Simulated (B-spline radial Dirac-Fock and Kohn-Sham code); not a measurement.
**Es 5d5/2: cross section and angular parameters**

System: atomic einsteinium in the configuration [Rn] 5f11 7s2; threshold 133.8 eV (orbital energy of the model). Method: Dirac-Hartree-Slater photoionisation with a Latter tail; cross sections with all multipoles, angular parameters from the dipole term and its interference with E2. Computed with a radial B-spline solver.

The run's input, task.json:

```json
{"items": [{
  "Z": 99,
  "q": 0,
  "cfg": [[1, 0, 2], [2, 0, 2], [2, 1, 6], [3, 0, 2], [3, 1, 6], [3, 2, 10], [4, 0, 2], [4, 1, 6], [4, 2, 10], [4, 3, 14], [5, 0, 2], [5, 1, 6], [5, 2, 10], [5, 3, 11], [6, 0, 2], [6, 1, 6], [7, 0, 2]],
  "A": 252,
  "rrms": 5.8505,
  "do": "xps",
  "hv": [50.4, 59.8, 68.7, 79.5, 80, 89.5, 92.9, 100, 135.0, 182.0, 199.0, 200, 266.0, 301.0, 523.0, 790.0, 817.0, 916.0, 1486.9, 1610.0, 2000, 2984.4, 5300.0, 5720.0, 5930.0, 5960.0, 6000, 6440.0, 12700.0, 15000]
}]}
```

Run with: `python xray2_run.py task.json out`

For linearly polarised light dσ/dΩ = σ/(4π) [1 + β P₂(cos θ) + (δ + γ cos²θ) sin θ cos φ], with θ from the polarisation vector and φ the angle between the beam and the projection of the electron momentum on the plane normal to the polarisation.

```tsv
hν (eV)	σ (kb)	β	γ	δ
182	1010	1.596	-0.160	-0.004
199	653	1.793	-0.404	0.025
200	637	1.797	-0.417	0.027
266	203	0.543	0.470	-0.061
301	164	-0.305	0.593	-0.117
523	161	0.016	0.012	0.081
790	132	0.695	0.263	0.046
817	128	0.736	0.268	0.042
916	115	0.862	0.270	0.030
1486.9	62.0	1.220	0.101	0.002
1610	54.8	1.258	0.066	0.001
2000	38.2	1.338	-0.012	0.002
2984.4	17.8	1.415	-0.030	0.013
5300	4.91	1.404	0.303	0.045
5720	4.07	1.394	0.377	0.051
5930	?	?	?	?
5960	3.67	1.388	0.419	0.055
6000	3.61	1.387	0.426	0.055
6440	3.01	1.376	0.504	0.062
12700	0.453	1.203	1.439	0.155
15000	0.273	1.147	1.698	0.189
```

Task: Give the values at 5930 eV.

Result: σ = 3.72 kb, β = 1.389, γ = 0.414, δ = 0.054.
